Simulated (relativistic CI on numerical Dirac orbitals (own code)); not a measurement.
Inner-shell lines of Cm85+

These numbers are calculated, not measured: Dirac-Coulomb-Breit CI, separate exchange-only KLI orbitals for each configuration, QED by a radiative potential, unscaled Slater integrals (own radial code, finite nucleus).

Configurations in the expansion (outside the closed core 1s2 2s2): 2p⁶3s, 2p⁵3s², 2p⁵3s3d, 2p⁵3s4s, 2p⁵3s3p, 2p⁶3p, 2p⁵3p4s. Levels of other configurations are missing.

The table holds the strongest lines. The upper levels have an inner-shell vacancy. Auger decay, open to those above the ionisation limit, is not computed, and radiative decays to configurations outside the model are missing too. Absolute energies can be off by a few tenths of a per cent, so close lines can change order. LS names give the leading component, which can be well under half, for lower levels too. Brackets number the levels in order of energy.

| λ (Å) | Upper | Lower | A (s⁻¹) | gA (s⁻¹) |
| --- | --- | --- | --- | --- |
| 0.895242 | 2p⁵3s3p ²P3/2 [10] | 2p⁶3p ²P°3/2 [3] | 3.09e+14 | 1.24e+15 |
| 0.894608 | 2p⁵3s3p ⁴P5/2 [11] | 2p⁶3p ²P°3/2 [3] | 2.46e+14 | 1.48e+15 |
| 0.89417 | 2p⁵3s3p ²D3/2 [7] | 2p⁶3p ²P°1/2 [2] | 4.51e+14 | 1.80e+15 |
| 0.893887 | 2p⁵3s3p ²P1/2 [8] | 2p⁶3p ²P°1/2 [2] | 5.59e+14 | 1.12e+15 |
| 0.893561 | 2p⁵3s3p ²P1/2 [12] | 2p⁶3p ²P°3/2 [3] | 4.69e+14 | 9.37e+14 |
| 0.892603 | 2p⁵3s² ²P°3/2 [4] | 2p⁶3s ²S1/2 [1] | 4.47e+14 | 1.79e+15 |
| 0.891929 | 2p⁵3s3p ²D5/2 [13] | 2p⁶3p ²P°3/2 [3] | 3.10e+14 | 1.86e+15 |
| 0.891168 | 2p⁵3s3p ²P3/2 [14] | 2p⁶3p ²P°3/2 [3] | 2.52e+14 | 1.01e+15 |
| 0.789614 | 2p⁵3s3d ⁴P°3/2 [17] | 2p⁶3s ²S1/2 [1] | 3.79e+14 | 1.51e+15 |
| 0.788829 | 2p⁵3s3d ²P°1/2 [20] | 2p⁶3s ²S1/2 [1] | 5.62e+14 | 1.12e+15 |
| 0.772797 | 2p⁵3s3d ²P°3/2 [29] | 2p⁶3s ²S1/2 [1] | 8.44e+15 | 3.38e+16 |
| 0.772393 | 2p⁵3s3d ²P°1/2 [30] | 2p⁶3s ²S1/2 [1] | 8.28e+15 | 1.66e+16 |
| 0.664001 | 2p⁵3s3p ²D5/2 [40] | 2p⁶3p ²P°3/2 [3] | 1.50e+14 | 8.98e+14 |
| 0.663922 | 2p⁵3s3p ⁴D3/2 [33] | 2p⁶3p ²P°1/2 [2] | 1.50e+14 | 6.00e+14 |
| 0.615268 | 2p⁵3p4s ²D3/2 [45] | 2p⁶3p ²P°1/2 [2] | 1.91e+14 | 7.64e+14 |
| 0.614965 | 2p⁵3s4s ²P°3/2 [36] | 2p⁶3s ²S1/2 [1] | 1.74e+14 | 6.95e+14 |
| 0.614793 | 2p⁵3p4s ²D5/2 [58] | 2p⁶3p ²P°3/2 [3] | 1.84e+14 | 1.11e+15 |
| 0.614231 | 2p⁵3p4s ²P3/2 [60] | 2p⁶3p ²P°3/2 [3] | 1.47e+14 | 5.89e+14 |
| 0.603246 | 2p⁵3s3d ⁴D°1/2 [49] | 2p⁶3s ²S1/2 [1] | 5.62e+15 | 1.12e+16 |
| 0.602981 | 2p⁵3s3d ²P°3/2 [50] | 2p⁶3s ²S1/2 [1] | 5.60e+15 | 2.24e+16 |

The calculation behind this took 0.25 s of wall time on one thread (processor not recorded).
